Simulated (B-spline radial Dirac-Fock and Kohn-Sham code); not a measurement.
**How the binding energies of Mt⁹⁴⁺ add up**

System: Mt⁹⁴⁺, configuration [Ne] 3s2 3p3 (predicted ground configuration); nuclear rms radius 6.0196 fm (A = 277).

Input file task.json (cfg lists n, l and occupation; rrms is the nuclear radius in fm):

```json
{"items": [{
  "Z": 109,
  "q": 94,
  "cfg": [[1, 0, 2], [2, 0, 2], [2, 1, 6], [3, 0, 2], [3, 1, 3]],
  "A": 277,
  "rrms": 6.0196,
  "do": ["binding"]
}]}
```

Run with: `python xray_run.py task.json out`

Calculated with a B-spline atomic structure program, using Dirac-Fock (average of configuration) total-energy differences with a finite nucleus, the Breit interaction including its frequency dependence, and self-energy and vacuum-polarisation corrections. No correlation. Energies are counted from the vacuum level. Subshells whose hole state is unreliable or did not converge are left out.

All terms are in eV, carry their sign (relaxation lowers the binding energy) and add up to the binding energy; ⟨r⟩ is the mean radius of the orbital in the initial state.

```csv
subshell,−ε (Koopmans),relaxation,Breit,QED,binding energy,⟨r⟩ (bohr)
1s,188946.6,-45.45,-870.30,-478.94,187551.9,0.010
2s,45762.7,-8.32,-116.20,-91.72,45546.4,0.042
2p3/2,35330.1,-7.14,-80.43,-14.77,35227.7,0.045
3s,18111.1,-0.89,-29.64,-23.63,18057.0,0.106
3p,16042.6,-0.85,-28.98,-5.50,16007.2,0.117
```

For the deepest level, K (1s), the Breit terms make up -0.464 % of the binding energy, QED -0.255 % and orbital relaxation -0.024 %.

Going to the tabulated ground configuration of the next ion removes an electron from M2,3 (3p), computed at 16007.2 eV. NIST lists 15100 ± 400 eV as the ionisation energy of this species (theoretical), -907.24 eV from the computed value. Where a p, d or f shell is open in either ion the computed value averages over both j values and all terms, while the table refers to the lowest levels; that difference holds spin-orbit splitting (largest in heavy or highly charged ions), term energies where several electrons share open shells, and correlation, and it can reach 10 % or more.
